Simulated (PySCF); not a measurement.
Cost against size for one kind of job: GIAO PBE0/pcSseg-1 NMR shielding, non-relativistic, gas phase (PySCF 2.14.0, density-fitted response routines); work: shieldings, charges and field gradients. Hardware: one thread, Arm Neoverse V1 (shared host). Times come from a shared host and carry two figures at best.

| species (SMILES) | atoms | electrons | basis functions | SCF cycles | wall time |
| --- | --- | --- | --- | --- | --- |
| C#CCF | 7 | 30 | 83 | 14 | 3.8 s |
| C#CC[BH2-][N+]#C[SiH3] | 15 | 58 | 166 | 15 | ? |
| C=C[C@](C)(N)C[SiH3] | 20 | 64 | 191 | 14 | 29 s |
| CC(=S)NC(C)(C)C | 21 | 72 | 208 | 14 | ? |
| C=C[B@H-]([NH3+])CCC(F)F | 21 | 72 | 213 | 14 | ? |
| C=N[C@@H](C)[SiH2][GeH2][CH3] | 20 | 90 | 215 | 12 | 45 s |
| C=C[C@H](C)CCCC | 24 | 64 | 216 | 13 | 37 s |
| C=C[C@@H](C(=O)Cl)[C@H](C)CC | 23 | 86 | 242 | 15 | 65 s |

**Question.** Estimate the withheld figures.

**Answer.** `C#CC[BH2-][N+]#C[SiH3]`: 20 s; `CC(=S)NC(C)(C)C`: 42 s; `C=C[B@H-]([NH3+])CCC(F)F`: 47 s.

**Question.** With all rows, how does the wall time grow with the number of basis functions N?

**Answer.** A straight line through log(time) against log(N) has slope 2.6 between N = 83 and 242, and the rows scatter about it by a factor of about 1.1 (standard error of the fit). This is a fit to these rows, whose iteration counts differ, not the method's formal scaling.

**Question.** Which species took longest, and how many times the shortest run?

**Answer.** `C=C[C@@H](C(=O)Cl)[C@H](C)CC`, at 65 s: about 17 times the shortest (3.8 s).
